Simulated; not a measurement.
Neutral neptunium, 93 electrons, occupied as [Rn] 5f4 6d1 7s1 7p1 (not the ground configuration). Calculated with a radial shooting solver on a logarithmic mesh with Libxc functionals: scalar-relativistic Kohn-Sham, SCAN, spin-polarised, spherical densities, finite nucleus; open shells are filled with parallel spins first (spin-orbit coupling, left out, can overturn this in heavy ions); meta-GGA in the generalised Kohn-Sham scheme; Fermi nuclear charge, rms radius 5.7436 fm.

Normalised radial functions P(r) = r R(r), r in bohr:

```
   r/bohr * 7s up (the largest magnitude, 0.592, reaches the edge; | marks zero)
 0.002013                             | *
 0.002381                             | *
 0.002817                             | *
 0.003305                             | *
  0.00391                             | *
 0.004625                             | *
 0.005428                             | *
 0.006421                             | *
 0.007595                             | *
 0.008913                             | *
  0.01054                             |*
  0.01247                             |*
  0.01464                             *
  0.01731                            *|
  0.02048                            *|
  0.02404                           * |
  0.02843                          *  |
  0.03363                          *  |
  0.03947                          *  |
  0.04669                           * |
  0.05523                            *|
  0.06481                             *
  0.07667                             | *
   0.0907                             |   *
   0.1064                             |    *
   0.1259                             |   *
   0.1489                             |*
   0.1748                           * |
   0.2068                        *    |
   0.2446                       *     |
    0.287                        *    |
   0.3395                            *|
   0.4016                             |   *
   0.4713                             |       *
   0.5575                             |        *
   0.6595                             |    *
    0.774                           * |
   0.9156                    *        |
    1.083               *             |
    1.271                *            |
    1.503                      *      |
    1.779                             |  *
    2.087                             |            *
    2.469                             |                    *
    2.921                             |                         *
    3.427                             |                          *
    4.054                             |                       *
    4.796                             |                  *
    5.628                             |             *
    6.658                             |       *
    7.876                             |    *
    9.242                             | *
    10.93                             |*
    12.93                             *
    15.18                             *
    17.95                             *
```

7s up: eigenvalue -6.024 eV, 6 radial nodes at r = 0.0151, 0.0621, 0.160, 0.350, 0.742, 1.71 bohr, <r> = 3.79 bohr, 90 % of the charge inside 5.55 bohr.

Cost: the run behind this took 0.47 s of wall time on one thread (processor not recorded).
